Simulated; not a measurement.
Harmonic frequencies (cm⁻¹) at PBE0-D4/def2-TZVP from the program: 63, 88, 139, 159, 281, 462, 525, 561, 594, 662, 699, 715, 770, 848, 1050, 1124, 1226, 1414, 1447, 1453, 1950, 2704, 3051, 3109, 3131, 3150, 3186.

Each molecule was computed in one conformer, which needn't be the lowest.

(1) Which molecule is it?
A. `[BH2][SnH2][C]#C`
B. `[NH2][Al]1[BH][CH2]1`
C. `[CH3][GaH][CH2]S`
D. `CNC(S)S`

## Answers

(1) C.

Wall-clock times of runs on species here: PBE0-D4/def2-TZVP vibrational analysis (4 runs), 98 s to 4.1 min each. They ran on 2 to 4 threads of Arm Neoverse V2 (where recorded). Some shared hosts; development build.
